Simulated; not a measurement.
Species: Ts I. Configuration: [Rn] 5f14 6d10 7s2 7p5 (a chosen configuration; the ground configuration is not known).

Calculated with a radial shooting solver on a logarithmic mesh with Libxc functionals: Dirac Kohn-Sham, PBEsol, spin-unpolarised, spherical densities, point nucleus; open shells fill j = l - 1/2 first.

Energy parts (hartree):
total: -53827.4626
kinetic: 85040.4691
electron-nucleus: -156848.1723
Hartree: 18745.2831
exchange-correlation: -765.0426

Orbitals (lengths in bohr, moments of r in powers of bohr; <r^-3> diverges for s and p1/2; r(90%) holds 90 % of the orbital's charge):
| orbital | occ. | eigenvalue (hartree) | <r> | <r^-3> | r(90%) | small-component weight |
|---|---|---|---|---|---|---|
| 1s1/2 | 2 | -8050.403 | 0.008829 | - | 0.0171 | 2.37e-01 |
| 2s1/2 | 2 | -1675.849 | 0.03631 | - | 0.0593 | 5.91e-02 |
| 2p1/2 | 2 | -1622.815 | 0.02788 | - | 0.0497 | 5.92e-02 |
| 2p3/2 | 4 | -1101.893 | 0.04239 | 87980 | 0.0692 | 4.26e-02 |
| 3s1/2 | 2 | -453.4710 | 0.09747 | - | 0.146 | 2.07e-02 |
| 3p1/2 | 2 | -430.6519 | 0.09005 | - | 0.139 | 2.07e-02 |
| 3p3/2 | 4 | -303.4716 | 0.1160 | 24450 | 0.174 | 1.57e-02 |
| 3d3/2 | 4 | -273.3266 | 0.09855 | 4445 | 0.154 | 1.56e-02 |
| 3d5/2 | 6 | -253.2254 | 0.1053 | 2833 | 0.162 | 1.47e-02 |
| 4s1/2 | 2 | -132.7687 | 0.2097 | - | 0.301 | 8.16e-03 |
| 4p1/2 | 2 | -122.0885 | 0.2056 | - | 0.300 | 8.03e-03 |
| 4p3/2 | 4 | -85.29180 | 0.2523 | 7323 | 0.364 | 6.13e-03 |
| 4d3/2 | 4 | -70.47545 | 0.2432 | 1314 | 0.359 | 5.89e-03 |
| 4d5/2 | 6 | -64.93413 | 0.2550 | 804.1 | 0.375 | 5.53e-03 |
| 4f5/2 | 6 | -45.55806 | 0.2338 | 222.0 | 0.355 | 5.17e-03 |
| 4f7/2 | 8 | -43.90393 | 0.2393 | 199.0 | 0.362 | 5.02e-03 |
| 5s1/2 | 2 | -36.33625 | 0.4119 | - | 0.580 | 3.18e-03 |
| 5p1/2 | 2 | -31.58355 | 0.4182 | - | 0.593 | 3.05e-03 |
| 5p3/2 | 4 | -20.68275 | 0.5074 | 2165 | 0.717 | 2.26e-03 |
| 5d3/2 | 4 | -14.30045 | 0.5310 | 356.7 | 0.763 | 2.01e-03 |
| 5d5/2 | 6 | -12.83497 | 0.5559 | 213.6 | 0.798 | 1.87e-03 |
| 6s1/2 | 2 | -7.58142 | 0.8184 | - | 1.15 | 1.03e-03 |
| 6p1/2 | 2 | -5.78741 | 0.8655 | - | 1.22 | 9.18e-04 |
| 5f5/2 | 6 | -5.19336 | 0.6205 | 46.45 | 0.924 | 1.44e-03 |
| 5f7/2 | 8 | -4.85778 | 0.6350 | 40.99 | 0.946 | 1.39e-03 |
| 6p3/2 | 4 | -3.23821 | 1.082 | 477.5 | 1.53 | 6.06e-04 |
| 6d3/2 | 4 | -1.22515 | 1.312 | 57.57 | 1.91 | 4.10e-04 |
| 6d5/2 | 6 | -0.99647 | 1.400 | 32.61 | 2.05 | 3.61e-04 |
| 7s1/2 | 2 | -0.88779 | 1.871 | - | 2.68 | 2.07e-04 |
| 7p1/2 | 2 | -0.44993 | 2.212 | - | 3.24 | 1.45e-04 |
| 7p3/2 | 3 | -0.16742 | 3.179 | 42.17 | 4.77 | 6.48e-05 |

The highest occupied level is 7p3/2 at -4.556 eV. The density falls to 0.001 e/bohr^3 at r = 4.88 bohr. Summed over all electrons, <r^2> = 97.44 bohr^2, which gives a Langevin (diamagnetic) susceptibility term of -77.2 x 10^-6 cm^3/mol.

Time and hardware: the run behind this needed 0.29 s (wall time) on one thread (processor not recorded).
